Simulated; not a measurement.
Q: Ionisation ladder of californium, from Cf XLV to Cf LXVI. Each ion is in the ground configuration listed by NIST, and IE = E(next ion) - E(this ion). All-electron calculation, scalar-relativistic Kohn-Sham, BLYP, spin-polarised, spherical densities, finite nucleus; open shells are filled with parallel spins first (spin-orbit coupling, left out, can overturn this in heavy ions); Fermi nuclear charge, rms radius 5.84 fm (estimated from 0.836 A^(1/3) + 0.57 fm). Program: a radial shooting solver on a logarithmic mesh with Libxc functionals.

species        configuration  IE, Delta-SCF (eV)  -e(HOMO) (eV)     HOMO
Cf XLV         [Kr] 4d10 4f8              2194.1         2156.8  4f down
Cf XLVI        [Kr] 4d10 4f7              2289.9         2251.6    4f up
Cf XLVII       [Kr] 4d10 4f6              2368.9         2330.2    4f up
Cf XLVIII      [Kr] 4d10 4f5                   ?         2409.7    4f up
Cf XLIX        [Kr] 4d10 4f4                   ?         2490.2    4f up
Cf L           [Kr] 4d10 4f3                   ?         2571.5    4f up
Cf LI          [Kr] 4d10 4f2              2694.1         2653.7    4f up
Cf LII         [Kr] 4d10 4f1              2777.5         2736.8    4f up
Cf LIII            [Kr] 4d10              3220.3         3184.4       4d
Cf LIV              [Kr] 4d9              3297.9         3261.7  4d down
Cf LV               [Kr] 4d8              3375.7         3339.4  4d down
Cf LVI              [Kr] 4d7              3453.9         3417.5  4d down
Cf LVII             [Kr] 4d6              3532.3         3495.8  4d down
Cf LVIII            [Kr] 4d5              3631.5         3594.0    4d up
Cf LIX              [Kr] 4d4              3712.3         3674.6    4d up
Cf LX               [Kr] 4d3              3793.4         3755.5    4d up
Cf LXI              [Kr] 4d2              3874.8         3836.8    4d up
Cf LXII             [Kr] 4d1              3956.3         3918.2    4d up
Cf LXIII                [Kr]              4443.7         4407.4       4p
Cf LXIV    [Ar] 3d10 4s2 4p5              4523.5         4487.4  4p down
Cf LXV     [Ar] 3d10 4s2 4p4              4602.5         4566.8  4p down
Cf LXVI    [Ar] 3d10 4s2 4p3                   ?         4666.9    4p up

Estimate the withheld Delta-SCF values.

A: Cf XLVIII: 2448.9 eV (NIST 2410); Cf XLIX: 2529.7 eV (NIST 2490); Cf L: 2611.5 eV (NIST 2580); Cf LXVI: 4704.2 eV (NIST 4570).

Run times: 23 timed runs behind this took 0.16 to 0.21 s of wall time each (median 0.19 s), on one thread (processor not recorded).
